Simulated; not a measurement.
The numbers below are computed, except where a source is named.
Species: Cu3+. Configuration: [Ar] 3d8. Level of theory: scalar-relativistic Kohn-Sham, PBE, spin-polarised, spherical densities, finite nucleus; open shells are filled with parallel spins first; Fermi nuclear charge, rms radius 3.8823 fm (a radial shooting solver on a logarithmic mesh with Libxc functionals).

Normalised radial functions P(r) = r R(r), r in bohr:

r,3s down,3p down
0.005097,0.1688,0.0073
0.005747,0.1860,0.0091
0.006428,0.2032,0.0112
0.007247,0.2228,0.0140
0.008171,0.2433,0.0175
0.009213,0.2648,0.0217
0.01039,0.2868,0.0270
0.01171,0.3090,0.0335
0.01321,0.3308,0.0414
0.01489,0.3518,0.0512
0.01679,0.3709,0.0630
0.01893,0.3873,0.0773
0.02134,0.3996,0.0946
0.02406,0.4066,0.1152
0.02713,0.4065,0.1396
0.03059,0.3976,0.1682
0.03449,0.3781,0.2015
0.03889,0.3460,0.2397
0.04384,0.2997,0.2828
0.04943,0.2379,0.3306
0.05574,0.1597,0.3824
0.06284,0.0654,0.4372
0.07085,-0.0435,0.4929
0.07925,-0.1558,0.5434
0.08936,-0.2826,0.5927
0.1007,-0.4095,0.6324
0.1136,-0.5272,0.6574
0.1281,-0.6248,0.6615
0.1444,-0.6903,0.6385
0.1628,-0.7112,0.5825
0.1836,-0.6770,0.4890
0.207,-0.5802,0.3557
0.2334,-0.4187,0.1834
0.2631,-0.1973,-0.0230
0.2967,0.0714,-0.2538
0.3345,0.3671,-0.4953
0.3771,0.6638,-0.7304
0.4252,0.9328,-0.9403
0.4794,1.1465,-1.1068
0.5406,1.2831,-1.2151
0.6095,1.3312,-1.2565
0.6872,1.2917,-1.2305
0.7748,1.1776,-1.1445
0.8736,1.0106,-1.0124
0.9771,0.8297,-0.8628
1.102,0.6327,-0.6916
1.242,0.4521,-0.5253
1.401,0.3015,-0.3766
1.579,0.1865,-0.2537
1.78,0.1063,-0.1596
2.007,0.0553,-0.0930
2.263,0.0260,-0.0498
2.552,0.0109,-0.0242
2.877,0.0040,-0.0106
3.244,0.0013,-0.0041

3s down: eigenvalue -159.32 eV, 2 radial nodes at r = 0.0677, 0.288 bohr, <r> = 0.706 bohr, 90 % of the charge inside 1.06 bohr. 3p down: eigenvalue -116.47 eV, 1 radial node at r = 0.260 bohr, <r> = 0.738 bohr, 90 % of the charge inside 1.14 bohr.

The run behind this took 0.19 s of wall time on one thread (processor not recorded).
